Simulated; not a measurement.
Reactions of CH8AlFSi2, SMILES `F[CH]([AlH2])[SiH2][SiH3]`.

Isolated molecules relaxed with PBE0-D4/def2-TZVP; ΔE leaves out vibrations. CBS: MP2 limit from def2 TZ/QZ plus the TZ coupled-cluster correction, frozen cores. This one scheme is used for every species. DFT in def2-TZVPP. B3LYP here is the variant with VWN-RPA as its local correlation; programs differ in this. def2 core potentials past Kr. For Ge, Hf, Se outer-core shells are correlated without core-valence functions, which leaves a few kJ/mol of doubt a bond. Scalar relativity is left out up to krypton. One conformer a species, not always the lowest.

| reaction | PBE-D4 (kcal/mol) | HF/CBS(def2) (kcal/mol) | B3LYP-D4 (kcal/mol) |
| --- | --- | --- | --- |
| `F[CH]([AlH2])[SiH2][SiH3]` + `COC=C=N` → `N=C=C[O][AlH2]` + `CC(F)[SiH2][SiH3]` | -46.8 | -51.9 | -49.3 |
| `F[CH]([AlH2])[SiH2][SiH3]` + `C[O][Hf]([NH2])([OH])[OH]` → `C[O][Hf]([NH2])([OH])[O][SiH3]` + `F[CH]([AlH2])[SiH3]` | -21.0 | -36.3 | -27.4 |
| `F[CH]([AlH2])[SiH2][SiH3]` + `[SiH3]C[SeH]` → `[SiH3]C[Se][SiH3]` + `F[CH]([AlH2])[SiH3]` | -10.5 | -15.6 | -13.0 |
| `F[CH]([AlH2])[SiH2][SiH3]` + silanol → `[SiH3]O[SiH2][SiH3]` + `F[CH2][AlH2]` | -20.5 | -32.7 | -25.5 |
| `F[CH]([AlH2])[SiH2][SiH3]` + `[CH3][AlH][OH]` → `[CH3][AlH][O][SiH2][SiH3]` + `F[CH2][AlH2]` | -21.7 | -33.7 | -26.5 |
| `F[CH]([AlH2])[SiH2][SiH3]` + `N=CS` → `[AlH2]/[N]=C\S` + `FC[SiH2][SiH3]` | -23.3 | -28.8 | -25.9 |
| `F[CH]([AlH2])[SiH2][SiH3]` + `OC[SiH2]S` → `[SiH3]OC[SiH2]S` + `F[CH]([AlH2])[SiH3]` | -14.6 | -27.0 | -20.7 |
| `F[CH]([AlH2])[SiH2][SiH3]` + `[SiH3][GeH2][GeH2][GeH3]` → `[SiH3][SiH2][GeH2][GeH2][GeH2][SiH3]` + `F[CH2][AlH2]` | -10.3 | -6.6 | -10.0 |
| `F[CH]([AlH2])[SiH2][SiH3]` + `OBO` → `OBO[SiH2][SiH3]` + `F[CH2][AlH2]` | -16.7 | -27.8 | -20.9 |
| `F[CH]([AlH2])[SiH2][SiH3]` + `OB1CC1` → `[AlH2][O]B1CC1` + `FC[SiH2][SiH3]` | -33.0 | -44.3 | -37.5 |

Q: Give the CCSD(T)/CBS values in the same order. (Best estimate.)

A: Computed: -50.5, -27.7, -13.6, -24.7, -25.7, -24.2, -20.3, -10.2, -20.7, -37.1 kcal/mol.

Largest T1 diagnostic: 0.015, for `N=C=C[O][AlH2]`.

Wall times of runs on species here (6 to 20 atoms): PBE-D4/def2-TZVPP single point (25 runs), 0.9 to 6.5 s each on 2 to 6 threads, plus one NVIDIA H100 GPU for 4 of the runs; PBE0-D4/def2-TZVP vibrational analysis (16 runs), 22 s to 4.9 min each on 2 to 4 threads, plus one NVIDIA H100 GPU for 3 of the runs. They ran on various AMD EPYC, Arm Neoverse and Intel Xeon processors (where recorded). Some hosts and some GPUs were shared, so the times are rough. The program was a development build.
